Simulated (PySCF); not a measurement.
## Polarisability and C₆ of At (astatine, neutral)

[Xe] 4f14 5d10 6s2 6p5, 2P determinant. Computed with PySCF 2.14 in aug-cc-pVQZ-PP with ECP60MDF (7s7p5d3f2g, 92 functions), with scalar relativity through the core potential. Coupled (time-dependent) response in atomic units; α is the mean over directions.

```tsv
method	mean α (bohr³)	α xx, yy, zz	C₆ (like pair)	S(−4)
UHF	38.33	34.65, 40.17, 40.17	467.4	286.2
PBE	41.92	37.49, 44.13, 44.13	518.3	378.2
PBE0	40.11	36.03, 42.14, 42.14	492.6	329.4
```

S(−4) is the Cauchy moment in α(ω) = α(0) + S(−4) ω² + …

Reference α: 42 ± 4 bohr³ (recommended; Schwerdtfeger and Nagle, table of static dipole polarizabilities (2023 update)). Published C₆: 351.0 (Gould and Bucko (2016)).

Spin-orbit coupling is absent.

α(iu) at PBE:

```
u (hartree)  α(iu) (bohr³)
          0          41.92
     0.0500          41.00
      0.100          38.57
      0.200          31.72
      0.300          25.19
      0.500          16.15
      0.750          10.19
       1.00          7.070
       1.50          4.111
       2.00          2.768
       3.00          1.546
       5.00         0.6889
```

A single London oscillator, α(iu) = α/(1 + u²/ω²), gives C₆ = (3/4) ω α². Matching the computed C₆ needs ω = 4 × 518.3 / (3 × 41.92²) = 0.393 hartree.

The components differ because the open shell of this determinant is not spherical; for a pure term their mean is the scalar polarisability.

Energies and moments cover only the electrons outside the core potential. Spin-orbit coupling, absent here, splits the open shell strongly.
